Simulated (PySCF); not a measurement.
Magnetic shielding above rings: a mixed set.

NICS = −σ at a ghost point: NICS(0) at the centroid of the ring atoms, NICS(1) 1 Å to either side along the normal of their mean plane, zz for the tensor component along that normal. Level: GIAO PBE0/pcSseg-1 (PySCF, non-relativistic, gas phase) on the GFN2-xTB geometries, one conformer each. Atom numbers follow the mapped SMILES.

Question: Order these rings by mean NICS(1)zz, lowest (most negative) first (ppm).
A. ring C3–C4–P5–C6–C8 in `[CH2:1]=[CH:2][c:3]1[cH:4][pH:5][c:6]([CH3:7])[c:8]1[CH3:9]`
B. ring C1–N2–C3–C4–C9–C10 in `[CH:1]1=[N:2][CH2:3][C@@H:4]([CH:5]2[CH2:6][CH2:7][CH2:8]2)[CH2:9][CH2:10]1`
C. ring C5–C6–C7–C8–C9 in `[CH3:1][CH:2]=[C:3]=[P:4][C:5]1=[CH:6][CH2:7][CH2:8][CH2:9]1`
D. ring Si3–N4–Si5–C6–Si7–O8 in `[CH3:1][NH:2][Si@H:3]1[NH:4][SiH2:5][CH2:6][SiH2:7][O:8]1`
E. ring C2–C3–C4–C5–O8 in `[CH3:1][c:2]1[cH:3][cH:4][c:5]([O:6][SiH3:7])[o:8]1`
F. ring C2–N3–N4–N5–C6 in `[CH3:1][c:2]1[n-:3][n:4][n:5][c:6]1[CH:7]1[CH2:8][CH2:9]1` (charge -1)
G. ring C1–C2–P3–C4–C5–P6 in `[cH:1]1[cH:2][p:3][cH:4][cH:5][p:6]1`

Answer: F (-33.0), G (-25.0), E (-21.0), A (-10.3), C (-2.4), B (-0.2), D (3.4).

```tsv
SMILES	ring	NICS(0)	NICS(1)	NICS(1)zz	HOMA	rms pucker (Å)	ring atoms with four or more neighbours
Cc1[n-]nnc1C1CC1	5-membered ring with 3 N; formal bonds all aromatic	-10.4	-13.4	-33.0	0.98	0.00	0
c1cpccp1	6-membered ring with 2 P; formal bonds all aromatic	-6.1	-9.9	-25.0	0.84	0.00	0
Cc1ccc(O[SiH3])o1	5-membered ring with O; formal bonds all aromatic	-11.4	-8.8	-21.0	0.31	0.00	0
C=Cc1c[pH]c(C)c1C	5-membered ring with P; bonds drawn aromatic by RDKit's count	-4.0	-5.9	-10.3	0.08	0.04	0
CC=C=PC1=CCCC1	5-membered carbocycle; formal bonds 1 double, 4 single	-1.7	-3.1	-2.4	–	0.09	3
C1=NC[C@@H](C2CCC2)CC1	6-membered ring with N; formal bonds 1 double, 5 single	0.7	-1.9	-0.2	–	0.19	4
CN[Si@H]1N[SiH2]C[SiH2]O1	6-membered ring with N, O and 3 Si; formal bonds all single	-2.6	-1.4	3.4	–	0.23	4
```

NICS(0) gives another order. The isotropic NICS(1) gives the same order. Over the 4 rings with a HOMA value its correlation coefficient with NICS(1)zz is -0.94. HOMA uses Krygowski's 1993 parameters; it is left out where a ring has a four-coordinate atom, a triple bond, no multiple bond or a kind of bond without parameters. NICS(1) and NICS(1)zz are means over the two faces.

Run times: 7 timed runs behind this (PBE0/pcSseg-1 NMR shielding; inputs of 10 to 25 atoms) took 19 to 73 s of wall time each (median 40 s), on one thread of various AMD EPYC, Arm Neoverse and Intel Xeon processors (where recorded). Some machines were shared with other jobs.
